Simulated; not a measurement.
Reactions of H$_{8}$N$_{2}$O$_{3}$Si$_{2}$ (`N[SiH](O)O[SiH](N)O`).

Computed with an electronic-structure code on PBE0-D4/def2-TZVP structures; ΔE is electronic, products minus reactants. CCSD(T)/CBS adds triple-zeta CCSD(T) − MP2 to the extrapolated MP2 energy (def2 sets, frozen cores). This one scheme is used for every species. Functionals use def2-TZVPP. For Br outer-core shells are correlated without core-valence functions, which leaves a few kJ/mol of doubt a bond. Scalar relativity is left out up to krypton. Each species was taken in one conformer, which may not be the lowest.

```json
{"reaction": "`N[Si@H](O)O[Si@@H](N)O` + `CBr` → `N[SiH](O)CBr` + `N[SiH](O)O`", "ωB97X-V (eV)": "1.46", "PBE-D4 (eV)": "1.33", "CCSD(T)/CBS(def2) (eV)": "1.45"}
{"reaction": "`N[Si@H](O)O[Si@@H](N)O` + `N[SiH2]N` → `N[SiH2]N[SiH](N)O` + `N[SiH](O)O`", "ωB97X-V (eV)": "0.52", "PBE-D4 (eV)": "0.41", "CCSD(T)/CBS(def2) (eV)": "0.52"}
{"reaction": "`N[Si@H](O)O[Si@@H](N)O` + `N[SiH2][SiH](N)Cl` → `N[Si@H](Cl)[Si@@H](N)O` + `N[SiH2]O[SiH](N)O`", "ωB97X-V (eV)": "0.11", "PBE-D4 (eV)": "0.06", "CCSD(T)/CBS(def2) (eV)": "0.12"}
{"reaction": "`N[Si@H](O)O[Si@@H](N)O` + `N=CO` → `N=C(O)[SiH](N)O` + `N[SiH](O)O`", "ωB97X-V (eV)": "1.43", "PBE-D4 (eV)": "1.29", "CCSD(T)/CBS(def2) (eV)": "1.45"}
{"reaction": "`N[Si@H](O)O[Si@@H](N)O` + disilane → `N[SiH](O)[SiH2][SiH3]` + `N[SiH](O)O`", "ωB97X-V (eV)": "1.48", "PBE-D4 (eV)": "1.22", "CCSD(T)/CBS(def2) (eV)": "1.49"}
```

Largest T1 diagnostic: 0.014, for `N=CO`.

Wall-clock times of runs on species here (5 to 15 atoms): PBE-D4/def2-TZVPP single point (13 runs), 0.9 to 9.5 s each on 2 to 4 threads, plus one NVIDIA H100 GPU for 5 of the runs; PBE0-D4/def2-TZVP vibrational analysis (6 runs), 20 s to 2.7 min each on 2 to 4 threads. They ran on AMD EPYC 7R13 or Arm Neoverse V2 (where recorded). Some hosts and some GPUs were shared, and the program was a development build.
